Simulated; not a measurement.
`[CH3][AlH][Te][SiH3]` + `N=[C]1[CH2][GeH2]1` → `[SiH3]/N=[C]1/[CH2][GeH2]1` + `[CH3][AlH][TeH]`  (ligand exchange at the Si–Te bond)

Isolated molecules relaxed with PBE0-D4/def2-TZVP; ΔE leaves out vibrations. CCSD(T)/CBS adds triple-zeta CCSD(T) − MP2 to the extrapolated MP2 energy (def2 sets, frozen cores). Functionals use def2-TZVPP. Elements past krypton have def2 core potentials. For Ge, Te outer-core shells are correlated without core-valence functions, which leaves a few kJ/mol of doubt a bond. Scalar relativity is left out up to krypton. Each species was taken in one conformer, which may not be the lowest.

```
             level  ΔE (eV)
         r2SCAN-D4     0.09
              PBE0     0.17
CCSD(T)/def2-TZVPP     0.10
    CCSD/CBS(def2)     0.14
```

Task: What does CCSD(T)/CBS give? (Estimate.)

Result: The calculation gave: +0.14 eV. The listed levels differ from it by -0.05, 0.03, -0.04, 0.00 eV.

Largest T1 diagnostic among the species: 0.014.

From PBE to PBE0 (25 % exact exchange), in def2-TZVPP and without D4, ΔE moves by +0.03 eV. The D4 term adds +0.03 eV with B3LYP and +0.02 eV with PBE0; it sums over pairs of atoms, weighted by their polarisabilities, and B3LYP, whose exchange is more repulsive, gets the larger term.

B3LYP here is the variant with VWN-RPA as its local correlation; programs differ in this.

CCSD(T)/CBS has its own doubt, a few kJ/mol and more with outer-core shells, so smaller differences from it don't rank the levels.

Wall-clock times of runs on species here (8 to 12 atoms): PBE0-D4/def2-TZVPP single point (4 runs), 2.7 to 5.5 s each on 2 to 4 threads; PBE0-D4/def2-TZVP vibrational analysis (2 runs), 1.9 to 2.4 min each on 2 threads. They ran on various AMD EPYC, Arm Neoverse and Intel Xeon processors. The hosts were shared, so the times are rough. The program was a development build.
